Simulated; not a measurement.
Values are calculated unless marked as measured or tabulated.
The zinc ion Zn+, 29 electrons, occupied as [Ar] 3d10 4s0.5 4p0.5 (fractional occupations, a model configuration). Code: a radial shooting solver on a logarithmic mesh with Libxc functionals. Model: Dirac Kohn-Sham, exchange-only PBE, spin-unpolarised, spherical densities, point nucleus; open shells fill j = l - 1/2 first.

Radial electron density D(r) = 4 pi r^2 rho(r):

| r (bohr) | D(r) (e/bohr) |
|---|---|
| 0.008624 | 11.14 |
| 0.01169 | 16.79 |
| 0.01571 | 23.54 |
| 0.02113 | 30.46 |
| 0.02863 | 35.62 |
| 0.0385 | 36.54 |
| 0.05176 | 33.22 |
| 0.07014 | 29.49 |
| 0.09431 | 31.45 |
| 0.1268 | 38.80 |
| 0.1718 | 41.57 |
| 0.231 | 32.22 |
| 0.3106 | 20.92 |
| 0.421 | 20.81 |
| 0.566 | 24.59 |
| 0.7609 | 19.92 |
| 1.031 | 10.37 |
| 1.387 | 4.179 |
| 1.864 | 1.631 |
| 2.526 | 0.6784 |
| 3.397 | 0.2776 |
| 4.567 | 0.08865 |
| 6.189 | 0.01645 |
| 8.321 | 0.001405 |

D(r) has 3 maxima, at r = 0.0353, 0.159, 0.571 bohr, and minima at 0.0754, 0.359 bohr, inside which lie 2.11, 10.90 electrons.

Run time: the run behind this took 0.13 s of wall time on one thread of Arm Neoverse V2. The host was shared, so the time is rough.
